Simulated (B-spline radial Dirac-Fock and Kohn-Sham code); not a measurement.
## Photoabsorption cross section of Th⁺ by shell

System: thorium as Th⁺ in the configuration [Rn] 6d1 7s2.

The run's input, task.json:

```json
{"items": [{
  "Z": 90,
  "q": 1,
  "cfg": [[1, 0, 2], [2, 0, 2], [2, 1, 6], [3, 0, 2], [3, 1, 6], [3, 2, 10], [4, 0, 2], [4, 1, 6], [4, 2, 10], [4, 3, 14], [5, 0, 2], [5, 1, 6], [5, 2, 10], [6, 0, 2], [6, 1, 6], [6, 2, 1], [7, 0, 2]],
  "A": 232,
  "rrms": 5.7848,
  "do": ["binding", "quiet", "photo"],
  "hv": [34.7, 39.0, 42.6, 60.0, 67.7, 94.4, 94.6, 207.0, 338.0, 349.0, 365.0, 380.0, 387.0, 424.0, 1420.0, 1910.0, 1930.0, 3270.0, 9210.0, 14800.0, 21500.0, 59900.0, 96100.0, 101000.0]
}]}
```

Launch: `python xray_run.py task.json out`

Method: the independent-particle Dirac-Slater model, thresholds from Dirac-Fock. Computed with an atomic code on a B-spline grid.

Computed thresholds (eV): K 109659.3, L1 20494.8, L2 19709.7, L3 16317.2, M1 5208.6, M2 4854.8, M3 4070.7, M4 3510.1, M5 3351.5, N1 1353.3, N2 1194.6, N3 990.7, N4 736.0, N5 698.3, N6 361.8, N7 352.6, O1 315.4, O2 252.7, O3 206.4, O4 111.3, O5 104.4, P1 61.77, P2 41.37, P3 33.07, P4 12.49, P5 12.08, Q1 11.32.

```
photon energy (eV)  total (b)  K (%)  L (%)  M (%)  N (%)  O (%)  P (%)  Q (%)
                39  4.426e+06      –      –      –      –      –   99.0    1.0
                60  2.353e+06      –      –      –      –      –   98.9    1.1
              67.7  1.760e+06      –      –      –      –      –   98.7    1.3
              94.4     707100      –      –      –      –      –   98.0    2.0
              94.6     703300      –      –      –      –      –   97.9    2.1
               207     564200      –      –      –      –   73.0   26.0    1.0
               338     601700      –      –      –      –   87.3   12.2    0.5
               349     588500      –      –      –      –   87.5   12.0    0.5
               365     763000      –      –      –   25.2   65.7    8.8    0.4
               380     994700      –      –      –   44.2   49.2    6.4    0.3
               387  1.210e+06      –      –      –   54.7   40.0    5.1    0.2
               424  2.842e+06      –      –      –   81.8   16.2    1.9    0.1
              1420  1.363e+06      –      –      –   89.8    9.4    0.8    0.0
              1910     742500      –      –      –   88.4   10.7    0.9    0.0
              1930     726300      –      –      –   88.3   10.7    0.9    0.0
              3270     226200      –      –      –   85.7   13.1    1.2    0.0
              9210      78070      –      –   76.0   19.6    3.9    0.5    0.0
             14800      23100      –      –   75.6   19.6    4.2    0.6    0.0
             21500      33660      –   74.1   19.5    5.1    1.1    0.2    0.0
             59900       2295      –   75.4   18.4    4.8    1.1    0.2    0.0
             96100      638.9      –   75.5   18.2    4.8    1.2    0.2    0.0
            101000      558.2      –   75.5   18.2    4.8    1.2    0.2    0.0
```

Run: 7.0 s of CPU time on 1 thread of Intel(R) Xeon(R) Platinum 8559C (shared host), peak memory 0.50 GiB.
